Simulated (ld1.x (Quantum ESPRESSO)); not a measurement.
# Building the TM potential for actinium (Ac) (LDA (PZ), scalar-relativistic).

ld1.x (Quantum ESPRESSO) 7.5 input, shortened:

```
&input
   title='Ac', zed=89., rel=1, dft='PZ', iswitch=3,
   config='[Rn] 5f-2 6d1 7s2 7p0'
 /
 &inputp
   pseudotype=2, tm=.true., lloc=-1, rcloc=3.15,
   nlcc=.true., new_core_ps=.true., rcore=1.95
 /
4
6S  1  0   2.00   0.00  2.25  2.25  0.0
6P  2  1   6.00   0.00  3.40  3.40  0.0
6D  3  2   1.00   0.00  4.20  4.20  0.0
5F  4  3  -2.00   0.30  3.90  3.90  0.0
 &test
   configts(1)='6s2 6p6 6d1 7s2 7p0'
 /
```

Occupied shells without a wave of their own: 7s. They enter only through the test configuration that unscreens the potential, and ld1.x also counts them in the model core charge.

Problem. Does this generation succeed?

Solution. No. ld1.x (Quantum ESPRESSO) 7.5 stopped with "run_pseudo: Errors in PS-KS equation": the pseudo-atom solver did not find the valence states with the expected number of nodes, which is the usual sign of a ghost state. Before that it printed "Warning: n=2, l=0 expected 1 nodes, found 2".

Timing: the calculation behind this lasted 1 s of wall time on one thread (processor not recorded).
